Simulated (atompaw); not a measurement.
**What one change does to a pseudopotential (nobelium (No), PAW (atompaw))**

- Element: No (Z = 102)
- Generator: atompaw 4.2.0.5
- Type: PAW
- Functional: PBEsol
- Relativity: non-relativistic
- Frozen core: [Xe] 4f14 5d10
- Valence charge: 24
- Reference configuration: 5f14 6s2 6p6 6d0 7s1.75 7p0.25
- Partial waves: 6s (bound): rc 2.25 bohr; 7s (bound): rc 3.00 bohr; 6p (bound): rc 2.95 bohr; 7p (bound): rc 2.45 bohr; 6d (bound, empty): rc 3.00 bohr; 6d channel at 1.5 Ry: rc 3.00 bohr; 5f (bound): rc 1.50 bohr; 5f channel at 0.75 Ry: rc 1.50 bohr
- Local potential: bessel scheme, radius 2.35 bohr
- Core correction: smooth core density matched at 2.80 bohr
- Augmentation charge: sinc compensation charge, radius 2.85 bohr; PAW radius 3.00 bohr; waves and projectors: custom polynom gramschmidtortho

All-electron outer shells of the reference configuration (PBEsol, non-relativistic, ld1.x):

```tsv
shell	level (eV)	outermost node (bohr)	outermost maximum (bohr)
5p	-263.63	0.37	0.63
5d	-150.66	0.37	0.66
6s	-40.81	0.75	1.33
6p	-23.93	0.79	1.46
5f	-16.11	0.35	0.76
7s	-3.54	1.79	3.91
6d	-2.33	0.88	2.12
7p	-1.46	2.08	5.02
```

Change: local potential bessel scheme, radius 2.16 bohr.

Cutoffs: the cutoffs (Ry, on a coarse ladder) from which the occupation-weighted sum of valence levels, in a spherical-Bessel basis at the reference potential, stays within 10 and 1 mRy of its value at 400 Ry; they do not see the model core or the augmentation charge, which bear on the density cutoff.

Task: What does the change do?

Result: The potential gets neither clearly harder nor softer (100 Ry and 180 Ry → 100 Ry and 180 Ry); the range in which the s phases agree widens (upper end 3.8 → at the end of the scan); the range in which the p phases agree narrows (upper end at the end of the scan → 1.0); neither file shows a bound ghost.

| quantity | base | changed |
| --- | --- | --- |
| cutoff, loose | 100 Ry | 100 Ry |
| cutoff, tight | 180 Ry | 180 Ry |
| bound ghosts | none | none |
| s: phases at 3.00 bohr within 0.05 rad from the reference energy up to (Ry; the scan ends near 5) | 3.8 | to the end of the scan |
| p: phases at 3.00 bohr within 0.05 rad from the reference energy up to (Ry; the scan ends near 5) | to the end of the scan | 1.0 |
| d: phases at 3.00 bohr within 0.05 rad from the reference energy up to (Ry; the scan ends near 5) | to the end of the scan | 2.9 |
| f: phases at 3.00 bohr within 0.05 rad from the reference energy up to (Ry; the scan ends near 5) | to the end of the scan | to the end of the scan |
| lowest overlap eigenvalue by channel | s 0.57, p 0.83, d 0.93, f 0.99 | s 0.47, p 0.83, d 0.93, f 0.99 |

 The cutoffs see the waves, projectors and local potential, not the compensation charge or the core.

Of two timed runs behind this, the shorter needed 1.6 s of wall time and the longer 1.7 s, on one thread (processor not recorded).
